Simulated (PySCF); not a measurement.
[Co(NCH)6]2+: Co(II) (d7), charge +2. The structure is a model geometry with rigid ligands and bond lengths from ionic radii, not a minimum; coordination octahedral, point group Oh, metal–donor distances 2.17 Å.

```
19

Co    0.000    0.000    0.000
N     0.000    0.000    2.165
C     0.000    0.000    3.315
H     0.000    0.000    4.395
N     0.000    0.000   -2.165
C     0.000    0.000   -3.315
H     0.000    0.000   -4.395
N     2.165    0.000    0.000
C     3.315    0.000    0.000
H     4.395    0.000    0.000
N    -2.165    0.000    0.000
C    -3.315    0.000    0.000
H    -4.395    0.000    0.000
N     0.000    2.165    0.000
C     0.000    3.315    0.000
H     0.000    4.395    0.000
N     0.000   -2.165    0.000
C     0.000   -3.315    0.000
H     0.000   -4.395    0.000
```

Method (PySCF 2.14, density fitting): CASSCF(7,5) with orbitals averaged over all microstates of the shell, strongly contracted NEVPT2 on the averaged canonical orbitals; basis x2c-TZVPall on the metal, x2c-SVPall elsewhere; spin-free X2C; gas phase; spin-orbit coupling by state interaction with the mean-field operator over all roots.

(1) Which term lies lowest, and with what spin?

(2) Where do the spin-allowed transitions within the shell lie?

(3) Which is the lowest state of another spin?

(4) What ligand-field parameters describe the result?

(5) What magnetic behaviour follows?

The ground state is orbitally degenerate in this regular structure, which would distort (Jahn–Teller), so its moment is that of the undistorted model. NEVPT2 lifts 4T2g from 6345 to 8120 cm⁻¹; on the d shell alone it tends to overshoot states that fill the eg-type orbitals. Gaps between spin states lean to high spin in this active space.

The job took 54 s on one thread of Arm Neoverse V1 (shared host), with 246 basis functions and a peak of 0.71 GiB, launched as `OMP_NUM_THREADS=1 python lf_run.py task.json out`.

## Answers

(1) 4T1g (S = 3/2, orbital degeneracy 3), with 4.9 electrons in the lower (t2g-type) set and 2.1 in the upper (eg-type) set, by NEVPT2.

(2) By NEVPT2: 4T2g at 8120 cm⁻¹ (1232 nm); 4A2g at 17410 cm⁻¹ (574 nm); 4T1g at 21961 cm⁻¹ (455 nm). All are electric-dipole forbidden at this geometry.

(3) 2Eg at 11109 cm⁻¹ by NEVPT2; CASSCF alone puts it at 14793 cm⁻¹ above the same ground state.

(4) At CASSCF level (the NEVPT2 levels don't fit a ligand-field model well): orbital energies 0, 0, 0, 7170, 7170 cm⁻¹; 10Dq = 7170 cm⁻¹; B = 1206 cm⁻¹; C = 4465 cm⁻¹; B over its free-ion value at the same level 0.964; rms of the fit 115 cm⁻¹; ζ = 518 cm⁻¹ (free ion 526).

(5) Degenerate or low-lying orbital states mix with the ground state, so no spin-only Hamiltonian applies. The lowest spin-orbit level is 2-fold, effective g = 4.42, 4.42, 4.42; the next lies at 350.9 cm⁻¹. μeff is 5.31 μB at 300 K and 3.93 μB at 10 K; the spin-only value is 3.88 μB.
